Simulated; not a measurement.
Fractional charge and spin in the 6p shell of francium: the spin-up occupation runs from 2 to 3 and the spin-down occupation from 0 to 1; the fullest corner is Fr3+, [Hg] 6p(up 3, down 1). Method: scalar-relativistic Kohn-Sham, BLYP, spin-polarised, spherical densities, finite nucleus; Fermi nuclear charge, rms radius of each element as measured or else 0.836 A^(1/3) + 0.57 fm; computed with a radial shooting solver on a logarithmic mesh with Libxc functionals. Energy (eV) above the fullest corner. The planes named below are the two flat planes that join the four corners, with an edge along up + down = one added electron.

| down \ up | 2 | 2.25 | 2.5 | 2.75 | 3 |
|---|---|---|---|---|---|
| 0 | 94.403 | 79.994 | 66.270 | 53.223 | 40.851 |
| 0.25 | 80.414 | 66.724 | 53.711 | 41.368 | 29.690 |
| 0.5 | 67.089 | 54.112 | 41.803 | 30.157 | 19.168 |
| 0.75 | 54.420 | 42.150 | 30.539 | 19.582 | 9.273 |
| 1 | 42.402 | 30.830 | 19.910 | 9.635 | 0.000 |

Corners above the fullest one (they belong to Fr4+ and the next ion): (up 3, down 0) 40.851 eV, (up 2, down 1) 42.402 eV, (up 2, down 0) 94.403 eV. With half an added electron in each spin the energy lies 0.177 eV from the planes, and with half an added electron in spin up alone -1.357 eV. The planes are only a guide here: the flat-plane condition holds for ground states with one frontier orbital, while this shell is degenerate and averaged over m.

Run times: 25 timed runs behind this took 0.32 to 0.33 s of wall time each (median 0.32 s), on one thread (processor not recorded).
